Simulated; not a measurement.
Results of a calculation; reference values are marked as such.
Species: Ac I. Configuration: [Rn] 7s2 6f1 (not the ground configuration). Level of theory: Dirac Kohn-Sham, PBE, spin-unpolarised, spherical densities, point nucleus; open shells are shared between the two j in proportion to 2j + 1 (a radial shooting solver on a logarithmic mesh with Libxc functionals).

Normalised radial functions P(r) = r R(r) (large component), r in bohr:

r           6s1/2    6f7/2
0.002013   0.0874   0.0000
0.0024     0.0955   0.0000
0.002885   0.1036   0.0000
0.003468   0.1109   0.0000
0.004135   0.1164   0.0000
0.004971   0.1199   0.0000
0.005927   0.1200   0.0000
0.007124   0.1153   0.0000
0.008564   0.1044   0.0000
0.01021    0.0868   0.0000
0.01227    0.0597   0.0000
0.01475    0.0235   0.0000
0.01759   -0.0191   0.0000
0.02115   -0.0689   0.0001
0.02542   -0.1188   0.0001
0.03031   -0.1585   0.0002
0.03644   -0.1809   0.0004
0.0438    -0.1718   0.0007
0.05222   -0.1252   0.0011
0.06277   -0.0363   0.0019
0.07546    0.0797   0.0031
0.08998    0.1874   0.0048
0.1082     0.2531   0.0072
0.13       0.2288   0.0102
0.155      0.1055   0.0135
0.1863    -0.0962   0.0168
0.2222    -0.2807   0.0191
0.2671    -0.3592   0.0195
0.321     -0.2488   0.0169
0.3828     0.0146   0.0112
0.4601     0.3331   0.0020
0.5531     0.5209  -0.0094
0.6595     0.4571  -0.0209
0.7928     0.1301  -0.0314
0.9529    -0.3337  -0.0387
1.136     -0.7268  -0.0418
1.366     -0.9411  -0.0407
1.642     -0.9160  -0.0356
1.958     -0.7270  -0.0272
2.353     -0.4685  -0.0154
2.829     -0.2465  -0.0007
3.373     -0.1093   0.0162
4.054     -0.0371   0.0371
4.873     -0.0096   0.0611
5.811     -0.0019   0.0869
6.985     -0.0002   0.1175
8.329     0.0000   0.1506
10.01     0.0000   0.1962
12.03     0.0000   0.2430
14.35     0.0000   0.2744
17.25     0.0000   0.2763
20.73     0.0000   0.2221
24.72     0.0000   0.1382
29.72     0.0000   0.0667
35.72      0.0000   0.0244
42.6       0.0000   0.0071
51.2       0.0000   0.0014

6s1/2: eigenvalue -45.560 eV, 5 radial nodes at r = 0.0163, 0.0667, 0.171, 0.380, 0.837 bohr, <r> = 1.60 bohr, 90 % of the charge inside 2.27 bohr. 6f7/2: eigenvalue -0.422 eV, 2 radial nodes at r = 0.476, 2.85 bohr, <r> = 16.5 bohr, 90 % of the charge inside 23.2 bohr.

Cost: the run behind this took 0.26 s of wall time on one thread (processor not recorded).
